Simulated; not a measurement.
Reactions of CH₈N₂Si₂ (`C=N[SiH2]N[SiH3]`).

Calculated with an electronic-structure code (gas phase, PBE0-D4/def2-TZVP geometries, no zero-point term in ΔE). CBS: MP2 limit from def2 TZ/QZ plus the TZ coupled-cluster correction, frozen cores. This one scheme is used for every species. For Br outer-core shells are correlated without core-valence functions, which leaves a few kJ/mol of doubt a bond. Scalar relativity is left out up to krypton. Each species was taken in one conformer, which may not be the lowest.

```
                                                                   reaction  MP2/CBS(def2) (kJ/mol)  CCSD(T)/CBS(def2) (kJ/mol)
                    `C=N[SiH2]N[SiH3]` + CH₃NH₂ → `C=N[SiH2]NC` + `N[SiH3]`                       9                          10
            `C=N[SiH2]N[SiH3]` + `CSC(C)F` → `CC(F)S[SiH3]` + `C=N[SiH2]NC`                      43                          41
                `C=N[SiH2]N[SiH3]` + `B1CN1` → `C=N[SiH2]N1BC1` + `N[SiH3]`                     -14                         -12
                       `C=N[SiH2]N[SiH3]` + HBr → `C=N[SiH2]Br` + `N[SiH3]`                     -32                         -27
              `C=N[SiH2]N[SiH3]` + `COBCl` → `COB([SiH3])Cl` + `C=N[SiH2]N`                      76                          70
                                  `C=N[SiH2]N[SiH3]` → `N=C([SiH3])[SiH2]N`                     127                         120
                        `C=N[SiH2]N[SiH3]` + H–F → `C=N[SiH2]F` + `N[SiH3]`                     -71                         -74
`C=N[SiH2]N[SiH3]` + `CO[Si](O)(O)O` → `CO[Si](O)(O)O[SiH3]` + `C=N[SiH2]N`                     -55                         -56
```

Largest T1 diagnostic: 0.014, for `C=N[SiH2]N1BC1`.

Wall-clock times of runs on species here (2 to 15 atoms): PBE0-D4/def2-TZVP relaxation (18 runs), 0.76 s to 2.6 min each on 2 to 4 threads, plus one NVIDIA H100 GPU for one of the runs; PBE0-D4/def2-TZVP vibrational analysis (11 runs), 1.2 s to 3.5 min each on 2 to 4 threads. They ran on various AMD EPYC, Arm Neoverse and Intel Xeon processors (where recorded). Some hosts and some GPUs were shared, and the program was a development build.
